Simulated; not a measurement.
Species: Pu XXI. Configuration: [Xe] 4f14 5d6. Calculated with a radial shooting solver on a logarithmic mesh with Libxc functionals: scalar-relativistic Kohn-Sham, BLYP, spin-polarised, spherical densities, finite nucleus; open shells are filled with parallel spins first (spin-orbit coupling, left out, can overturn this in heavy ions); Fermi nuclear charge, rms radius 5.8948 fm.

Normalised radial functions P(r) = r R(r), r in bohr:

```
   r/bohr * 4f down, o 5d up (the largest magnitude, 1.78, reaches the edge; | marks zero, & curves that meet)
 0.002031                             &
 0.002645                             &
 0.003472                             &
 0.004521                             &
 0.005886                             &
 0.007726                             &
  0.01006                             &
   0.0131                             &
   0.0172                             *o
  0.02239                             *o
  0.02916                             * o
  0.03827                             |*  o
  0.04983                             |*    o
  0.06541                             |  *    o
  0.08517                             |     *  o
   0.1109                             |      o  *
   0.1456                             |o               *
   0.1895                      o      |                      *
   0.2468                 o           |                          *
    0.324                    o        |                         *
   0.4218                             | o                  *
   0.5493                             |            * o
    0.721                             |     *              o
   0.9388                             | *             o
    1.232                             *       o
    1.605                             * o
    2.089                             &
```

4f down: eigenvalue -841.74 eV, 0 radial nodes, <r> = 0.336 bohr, 90 % of the charge inside 0.518 bohr. 5d up: eigenvalue -497.44 eV, 2 radial nodes at r = 0.151, 0.407 bohr, <r> = 0.762 bohr, 90 % of the charge inside 1.08 bohr.

Run time: the calculation behind this took 0.3 s on one thread (processor not recorded).
